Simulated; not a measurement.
Valence configurations of Ts I (all share [Rn]). Method: non-relativistic Kohn-Sham, LDA (Slater exchange, Perdew-Wang correlation), spin-polarised, spherical densities, point nucleus; open shells are filled with parallel spins first (spin-orbit coupling, left out, can overturn this in heavy ions); relativity is left out, which matters for an element this heavy; computed with a radial shooting solver on a logarithmic mesh with Libxc functionals. Energies are relative to 5f14 6d10 7s2 7p5; eigenvalues in eV for spin up.

5f14 6d10 7s2 7p5: E (eV) 0.000; moment (Bohr magnetons) 1; e(5f) -175.01; e(6d) -39.572; e(7p) -6.730; e(7s) -13.729
5f14 6d10 7s1.5 7p5.5: E (eV) 3.506; moment (Bohr magnetons) 1; e(5f) -175.48; e(6d) -40.023; e(7p) -6.927; e(7s) -14.002
5f14 6d10 7s1 7p6: E (eV) 7.031; moment (Bohr magnetons) 1; e(5f) -175.95; e(6d) -40.468; e(7p) -7.122; e(7s) -14.271
5f14 6d9.5 7s2 7p5.5: E (eV) 16.914; moment (Bohr magnetons) 1; e(5f) -177.79; e(6d) -41.685; e(7p) -7.082; e(7s) -14.333
5f14 6d9 7s2 7p6: E (eV) 34.500; moment (Bohr magnetons) 1; e(5f) -180.55; e(6d) -43.778; e(7p) -7.427; e(7s) -14.922
5f13 6d10 7s2 7p6: E (eV) 174.88; moment (Bohr magnetons) 1; e(5f) -189.45; e(6d) -45.164; e(7p) -7.441; e(7s) -14.988

A standard periodic table (an extrapolation for this element) lists [Rn] 5f14 6d10 7s2 7p5 as the ground configuration; this level of theory agrees among the configurations tried. The energies are those of spherical high-spin densities, not of single terms. Relativity is left out, which favours d and f over s occupation in heavy atoms.

Run times: 6 timed runs behind this took 0.25 to 0.28 s of wall time each (median 0.27 s), on one thread of Intel Xeon Platinum 8375C. The hosts were shared with other jobs.
